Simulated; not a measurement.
Reactions of AlH8NSi2, SMILES `[AlH2][N]([SiH3])[SiH3]`.

Gas-phase electronic energies from the program, PBE0-D4/def2-TZVP geometries. CBS: MP2 limit from def2 TZ/QZ plus the TZ coupled-cluster correction, frozen cores. This one scheme is used for every species. Double bonds are as drawn, so ΔE can hold a change between cis and trans. Elements past krypton have def2 core potentials. For I outer-core shells are correlated without core-valence functions, which leaves a few kJ/mol of doubt a bond. One conformer a species, not always the lowest.

```tsv
reaction	HF/CBS(def2) (kJ/mol)
`[AlH2][N]([SiH3])[SiH3]` + CH₃SH → `C[S][AlH2]` + `[SiH3]N[SiH3]`	-11
`[AlH2][N]([SiH3])[SiH3]` + `CO[SiH2]S` → `CO[SiH2]S[SiH3]` + `[AlH2][NH][SiH3]`	-9
`[AlH2][N]([SiH3])[SiH3]` + `[SiH3]S` → `[AlH2][S][SiH3]` + `[SiH3]N[SiH3]`	-26
`[AlH2][N]([SiH3])[SiH3]` + `[NH2][AlH2]` → `[AlH2][NH][AlH2]` + `[SiH3]N[SiH3]`	-1
`[AlH2][N]([SiH3])[SiH3]` + `C/C=C/S` → `C/C=C\[S][AlH2]` + `[SiH3]N[SiH3]`	6
`[AlH2][N]([SiH3])[SiH3]` + `CC(N)N` → `CC(N)N[SiH3]` + `[AlH2][NH][SiH3]`	3
`[AlH2][N]([SiH3])[SiH3]` + `CBN` → `CBN[SiH3]` + `[AlH2][NH][SiH3]`	8
`[AlH2][N]([SiH3])[SiH3]` + `C=C=N` → `C=C=[N][AlH2]` + `[SiH3]N[SiH3]`	-35
`[AlH2][N]([SiH3])[SiH3]` + `OC(O)(O)O` → `OC(O)(O)O[SiH3]` + `[AlH2][NH][SiH3]`	-41
`[AlH2][N]([SiH3])[SiH3]` + HI → `[AlH2][I]` + `[SiH3]N[SiH3]`	-69
```

(1) Give the CCSD(T)/CBS values in the same order. (An estimate is asked.)

Largest T1 diagnostic: 0.015, for `C=C=[N][AlH2]`.

## Answers

(1) Computed: -7, -16, -19, 10, -8, 9, 16, -13, -27, -52 kJ/mol.

Wall times of runs on species here (2 to 15 atoms): PBE0-D4/def2-TZVP relaxation (23 runs), 2 to 87 s each on 2 to 4 threads, plus one NVIDIA H100 GPU for one of the runs; PBE0-D4/def2-TZVP vibrational analysis (20 runs), 3.6 s to 3.7 min each on 2 to 4 threads, plus one NVIDIA H100 GPU for one of the runs. They ran on various AMD EPYC, Arm Neoverse and Intel Xeon processors (where recorded). Some hosts and some GPUs were shared, so the times are rough. The program was a development build.
